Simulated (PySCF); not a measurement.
Screening by computed properties: pick the candidate that meets the target.

Species are written as SMILES; each is one conformer at its optimised geometry, gas phase, non-relativistic unless stated; the electronic structure was computed with PySCF and density fitting.

The conformers computed, where there is a choice (atom-mapped SMILES and torsion angles):
- `[CH3:1][NH:2][SiH2:3][CH2:4][CH2:5][SiH3:6]`: C1–N2–Si3–C4 179°, N2–Si3–C4–C5 -171°, Si3–C4–C5–Si6 180°
- `[CH3:1][O:2][C:3](=[O:4])[SiH2:5][S:6][CH3:7]`: C1–O2–C3–O4 0°, O2–C3–Si5–S6 113°, C3–Si5–S6–C7 54°
- `[CH3:1][Si@@H:2]([SiH3:3])[PH2:4]`: H–P4–Si2–C1 -59°, H–P4–Si2–C1 33°

The conformers of `N#CC[C@@H]1CC[SiH2]C1` aren't listed.

Problem. Wanted: lowest singlet excitation below 5 eV (TDDFT PBE0/def2-SVPD) and HOMO energy above -8 eV (PBE0/def2-SVPD), at GFN2-xTB geometries. Which candidate meets both?
A. `[SiH3][Si@@H](P)C`
B. `N#CC[C@@H]1CC[SiH2]C1`
C. `C([SiH3])C[SiH2]NC`
D. `COC(=O)[SiH2]SC`

Solution. D. Computed values:
```
              species  lowest singlet excitation  HOMO energy
      COC(=O)[SiH2]SC                    4.55 eV     -6.86 eV
   C([SiH3])C[SiH2]NC                    5.78 eV     -6.68 eV
    [SiH3][Si@@H](P)C                    5.97 eV     -7.27 eV
N#CC[C@@H]1CC[SiH2]C1                    7.47 eV     -8.43 eV
```

Problem. Wanted: lowest triplet excitation (Tamm–Dancoff) above 5.5 eV (TDA PBE0/def2-SVPD) and static isotropic polarisability above 98 au (PBE0/def2-SVPD), at GFN2-xTB geometries. Which candidate meets both?
A. `[SiH3][Si@@H](P)C`
B. `COC(=O)[SiH2]SC`
C. `C([SiH3])C[SiH2]NC`
D. `N#CC[C@@H]1CC[SiH2]C1`

Solution. C. Computed values:
```csv
species,lowest triplet excitation (Tamm–Dancoff),static isotropic polarisability
COC(=O)[SiH2]SC,4.06 eV,92.4 au
[SiH3][Si@@H](P)C,5.41 eV,99.2 au
C([SiH3])C[SiH2]NC,5.53 eV,101.3 au
N#CC[C@@H]1CC[SiH2]C1,6.45 eV,96.0 au
```

Timing: 4 timed runs behind this (TDDFT PBE0/def2-SVPD; inputs of 13 to 19 atoms) needed 14 to 73 s of wall time each, on one thread of various Arm Neoverse and Intel Xeon processors (where recorded). Some hosts were shared with other jobs, which can slow a run.
